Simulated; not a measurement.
Born–Oppenheimer molecular dynamics of CH₂F₂Mg (6 atoms, charge 0, multiplicity 1). It starts from a relaxed structure.

The calculation used RKS PBE0/def2-SVP.

```yaml
ensemble: NVE (velocity Verlet)
time_step: 0.5 fs
steps_asked: 100
starting_velocities_drawn_for: 500 K
seed: 239274
```

First frame:

```xyz
6
Properties=species:S:1:pos:R:3
F -1.363 0.869 0.065
C 0.047 0.788 0.119
Mg 0.227 -1.284 -0.180
F 0.260 -3.028 -0.437
H 0.456 1.457 -0.659
H 0.374 1.197 1.092
```

What does the run give?

The run went to its last step.

```json
{
 "steps done": "100",
 "time covered": "50 fs",
 "mean temperature over the second half": "335 K",
 "spread of the potential energy over the second half": "4.0 meV per atom",
 "mean potential energy of the second half above the start": "14.4 meV per atom"
}
```

The conserved energy stayed within 0.25 meV per atom of its start (net change 0.18 meV per atom), so the integration is sound. A run of 0.05 ps of so small a system gives no equilibrium averages.

What happens to the structure?

Joined: F1–Mg3 2.69 → 2.15 Å. Pairs count as bonded within 1.25 times the sum of covalent radii (0.12 Å more for H–H). Another seed would give other details.

How do temperature and energy run in time?


| time (fs) | T (K) | potential energy less start (eV) | conserved less start (meV/atom) |
| --- | --- | --- | --- |
| 0.0 | 500 | 0.000 | 0.00 |
| 2.5 | 352 | 0.078 | 0.25 |
| 5.0 | 406 | 0.049 | 0.02 |
| 7.5 | 238 | 0.137 | 0.22 |
| 10.0 | 307 | 0.100 | 0.09 |
| 12.5 | 258 | 0.126 | 0.17 |
| 15.0 | 327 | 0.090 | 0.05 |
| 17.5 | 295 | 0.107 | 0.16 |
| 20.0 | 298 | 0.106 | 0.16 |
| 22.5 | 358 | 0.074 | 0.04 |
| 25.0 | 298 | 0.106 | 0.18 |
| 27.5 | 364 | 0.071 | 0.07 |
| 30.0 | 282 | 0.114 | 0.21 |
| 32.5 | 419 | 0.042 | 0.02 |
| 35.0 | 319 | 0.095 | 0.25 |
| 37.5 | 418 | 0.042 | 0.02 |
| 40.0 | 290 | 0.110 | 0.21 |
| 42.5 | 355 | 0.075 | 0.07 |
| 45.0 | 271 | 0.120 | 0.19 |
| 47.5 | 328 | 0.089 | 0.04 |
| 50.0 | 270 | 0.120 | 0.18 |

Run time: 3.9 min on 1 thread of Arm Neoverse N1, with other jobs on the host, peak memory 0.24 GiB.
